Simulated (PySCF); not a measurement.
CH7B2PS.
SMILES with atom numbers: `[BH2:1][S:2][B:3]([CH3:4])[PH2:5]` (hydrogens: H6, H7 on B1; H8, H9, H10 on C4; H11, H12 on P5)

Jobs on this species (12 atoms, 54 electrons) with PySCF (density fitting). Hardware of each: one thread of an Intel Xeon 6975P-C, shared host. Other jobs ran on the host; a repeat could differ by tens of per cent or more. Peak memory is the resident size of the whole Python process, interpreter and libraries included.

Task: Rank these jobs by wall time, shortest first.
A. LC-wPBE/pcSseg-2; shieldings; 292 basis functions
B. PBE0/STO-3G; shieldings, charges and field gradients; 40 basis functions
C. mPW1PW91/pcSseg-2; shieldings; 292 basis functions

Result: B (2.3 s), C (26 s), A (44 s).

All jobs:

| level and settings | work | basis functions | SCF cycles | wall time | peak memory |
| --- | --- | --- | --- | --- | --- |
| PBE0/STO-3G | shieldings, charges and field gradients | 40 | 11 | 2.3 s | 0.42 GiB |
| mPW1PW91/pcSseg-2 | shieldings | 292 | 13 | 26 s | 1.2 GiB |
| B97-2/pcSseg-2 | shieldings | 292 | 12 | 26 s | 1.2 GiB |
| BHandHLYP/pcSseg-2 | shieldings | 292 | 12 | 27 s | 1.2 GiB |
| B3LYP/pcSseg-2 | shieldings | 292 | 12 | 28 s | 1.2 GiB |
| wB97X-D/pcSseg-2 | shieldings | 292 | 13 | 36 s | 1.3 GiB |
| B97-D/pcSseg-2 | shieldings | 292 | 14 | 38 s | 0.94 GiB |
| CAM-B3LYP/pcSseg-2 | shieldings | 292 | 12 | 39 s | 1.4 GiB |
| LC-wPBE/pcSseg-2 | shieldings | 292 | 13 | 44 s | 1.2 GiB |

Task: What do all jobs in the table cost together?

Result: About 4.4 min; the longest takes about 17 % of that, and about 19 times as long as the shortest.
